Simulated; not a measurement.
Reactions of AlClFH$_{3}$Si (`F[SiH2][AlH][Cl]`).

Computed with an electronic-structure code on PBE0-D4/def2-TZVP structures; ΔE is electronic, products minus reactants. CCSD(T)/CBS is the MP2 limit (def2-TZVPP, def2-QZVPP) plus CCSD(T) − MP2 in def2-TZVPP, frozen cores. This one scheme is used for every species. DFT in def2-TZVPP. def2 core potentials past Kr. For Ge, Te outer-core shells are correlated without core-valence functions, which leaves a few kJ/mol of doubt a bond. Scalar relativity is left out up to krypton. Each species was taken in one conformer, which may not be the lowest. Close contacts that the SMILES don't draw, and that count in the energies: Cl···Al 2.51 Å in `F[SiH]([AlH2])[AlH][Cl]`; Al···F 2.02 Å in `FC[SiH2][AlH][Cl]`.

```tsv
reaction	CCSD(T)/CBS(def2) (kcal/mol)
`F[SiH2][AlH][Cl]` + `FC[SiH](F)[AlH2]` → `F[SiH]([AlH2])[AlH][Cl]` + `FC[SiH2]F`	?
`F[SiH2][AlH][Cl]` + H₂ → `F[SiH2][AlH2]` + HCl	36.4
`F[SiH2][AlH][Cl]` + `N=C=O` → `O=C=[N][AlH][Cl]` + `F[SiH3]`	-37.6
`F[SiH2][AlH][Cl]` + `N[SiH3]` → `F[SiH2]N[SiH3]` + `[AlH2][Cl]`	-22.2
`F[SiH2][AlH][Cl]` + `C=CCCS` → `F[SiH2]CS` + `C=C[CH2][AlH][Cl]`	-13.5
`F[SiH2][AlH][Cl]` + CH₃OH → `C[O][AlH][Cl]` + `F[SiH3]`	-36.2
`F[SiH2][AlH][Cl]` + `C#C` → `C#C[SiH2][AlH][Cl]` + H–F	17.8
`F[SiH2][AlH][Cl]` + `C#CC[TeH]` → `C#C[SiH2][AlH][Cl]` + `FC[TeH]`	?
`F[SiH2][AlH][Cl]` + `[F][GeH2][Cl]` → `F[SiH2][GeH]([F])[Cl]` + `[AlH2][Cl]`	?
`F[SiH2][AlH][Cl]` + `CF` → `FC[SiH2][AlH][Cl]` + H–F	25.7
```

Task: Fill in the missing values. (An estimate is asked.)

Result: the program gave: `F[SiH2][AlH][Cl]` + `FC[SiH](F)[AlH2]` → `F[SiH]([AlH2])[AlH][Cl]` + `FC[SiH2]F`: -8.3 kcal/mol; `F[SiH2][AlH][Cl]` + `C#CC[TeH]` → `C#C[SiH2][AlH][Cl]` + `FC[TeH]`: +36.8 kcal/mol; `F[SiH2][AlH][Cl]` + `[F][GeH2][Cl]` → `F[SiH2][GeH]([F])[Cl]` + `[AlH2][Cl]`: -2.7 kcal/mol.

Largest T1 diagnostic: 0.018, for `N=C=O`.

Wall times of runs on species here (2 to 13 atoms): PBE0-D4/def2-TZVPP single point (27 runs), 0.05 to 4.4 s each on 2 to 4 threads; PBE0-D4/def2-TZVP vibrational analysis (24 runs), 0.15 s to 2.7 min each on 2 to 4 threads, plus one NVIDIA H100 GPU for one of the runs. They ran on various AMD EPYC, Arm Neoverse and Intel Xeon processors (where recorded). Some hosts and some GPUs were shared, so the times are rough. The program was a development build.
